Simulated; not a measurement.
K2+, configuration [Ne] 3s2 3p5.

All-electron calculation, non-relativistic Kohn-Sham, PBEsol, spin-unpolarised, spherical densities, point nucleus. Program: a radial shooting solver on a logarithmic mesh with Libxc functionals.

Energy parts (hartree):
part                       energy
total                  -597.58432
kinetic                 596.89963
electron-nucleus      -1405.50456
Hartree                 242.78294
exchange-correlation    -31.76233

Orbitals (lengths in bohr, moments of r in powers of bohr; <r^-3> diverges for s and p1/2; r(90%) holds 90 % of the orbital's charge):
| orbital | occ. | eigenvalue (hartree) | <r^-3> | r(90%) | <1/r> | <r> |
|---|---|---|---|---|---|---|
| 1s | 2 | -129.4977 | - | 0.146 | 18.52 | 0.08162 |
| 2s | 2 | -13.71465 | - | 0.608 | 3.763 | 0.3903 |
| 2p | 6 | -11.13604 | 152.1 | 0.580 | 3.689 | 0.3513 |
| 3s | 2 | -2.05197 | - | 1.86 | 1.122 | 1.240 |
| 3p | 5 | -1.43859 | 15.80 | 2.08 | 1.005 | 1.355 |

The highest occupied level is 3p at -39.146 eV. The density falls to 0.001 e/bohr^3 at r = 3.09 bohr. Virial ratio -V/T = 2.00115. For comparison, the ionisation energy in NIST's Atomic Spectra Database is 45.803 eV (semi-empirical). In exact Kohn-Sham theory the highest level is minus the ionisation energy, but local and semilocal functionals leave it too shallow, through self-interaction and a potential that decays too fast; potentials with the right tail come closer. The electron density at the nucleus is 4535 e/bohr^3. Summed over all electrons, <r^2> = 15.60 bohr^2, which gives a Langevin (diamagnetic) susceptibility term of -12.4 x 10^-6 cm^3/mol.

Beside tabulated values, note that spin-unpolarised runs miss the spin-polarisation part of the exchange energy of open shells.

The run behind this needed 0.05 s (wall time) on one thread (processor not recorded).
